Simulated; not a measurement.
Reactions of C$_{3}$H$_{7}$FGe, SMILES `C=C[CH2][GeH2][F]`.

Program: an electronic-structure code. Geometries: PBE0-D4/def2-TZVP. ΔE: electronic, gas phase. CBS: MP2 limit from def2 TZ/QZ plus the TZ coupled-cluster correction, frozen cores. This one scheme is used for every species. Double bonds are as drawn, so ΔE can hold a change between cis and trans. DFT in def2-TZVPP. For Ge, Se outer-core shells are correlated without core-valence functions, which leaves a few kJ/mol of doubt a bond. Scalar relativity is left out up to krypton. One conformer a species, not always the lowest.

```tsv
reaction	CCSD(T)/CBS(def2) (kcal/mol)
`C=C[CH2][GeH2][F]` + `OB(O)O` → `C=CCOB(O)O` + `[F][GeH3]`	?
`C=C[CH2][GeH2][F]` + `N=C[SeH]` → `C=C/N=C\[SeH]` + `[CH3][GeH2][F]`	?
`C=C[CH2][GeH2][F]` + `[NH2][AlH][CH2][SiH3]` → `[NH2][AlH][GeH2][F]` + `C=CCC[SiH3]`	8.2
`C=C[CH2][GeH2][F]` + H₂O → `[OH][GeH2][F]` + propene	-10.1
`C=C[CH2][GeH2][F]` + `C[SeH]` → `C[Se][GeH2][F]` + propene	-16.7
`C=C[CH2][GeH2][F]` + `C=C(F)C=C(F)F` → `C=C[CH2][GeH3]` + `F/C=C(/F)C=C(F)F`	39.4
`C=C[CH2][GeH2][F]` + GeH₄ → `[F][GeH2][CH2][GeH3]` + ethylene	-6.0
`C=C[CH2][GeH2][F]` + `CCCF` → `FC[CH2][GeH2][F]` + `C=CCC`	?
`C=C[CH2][GeH2][F]` + `N[SiH](Cl)N[SiH3]` → `N[SiH](Cl)[GeH2][F]` + `C=CCN[SiH3]`	35.3
`C=C[CH2][GeH2][F]` + `[NH2][Zn][CH2]F` → `C=C[CH2][GeH]([F])[F]` + `[CH3][Zn][NH2]`	-47.2
```

(1) Fill in the missing values. (An estimate is asked.)

Largest T1 diagnostic: 0.015, for `[NH2][Zn][CH2]F`.

Results:

(1) Computed: `C=C[CH2][GeH2][F]` + `OB(O)O` → `C=CCOB(O)O` + `[F][GeH3]`: +21.4 kcal/mol; `C=C[CH2][GeH2][F]` + `N=C[SeH]` → `C=C/N=C\[SeH]` + `[CH3][GeH2][F]`: -1.6 kcal/mol; `C=C[CH2][GeH2][F]` + `CCCF` → `FC[CH2][GeH2][F]` + `C=CCC`: +1.3 kcal/mol.

Wall-clock times of runs on species here (3 to 15 atoms): PBE0-D4/def2-TZVPP single point (30 runs), 0.2 to 6 s each on 2 to 8 threads, plus one NVIDIA H100 GPU for 2 of the runs; PBE0-D4/def2-TZVP vibrational analysis (22 runs), 0.8 s to 4.2 min each on 2 to 8 threads, plus one NVIDIA H100 GPU for one of the runs. They ran on various AMD EPYC, Arm Neoverse and Intel Xeon processors (where recorded). Some hosts and some GPUs were shared with other jobs. The program was a development build.
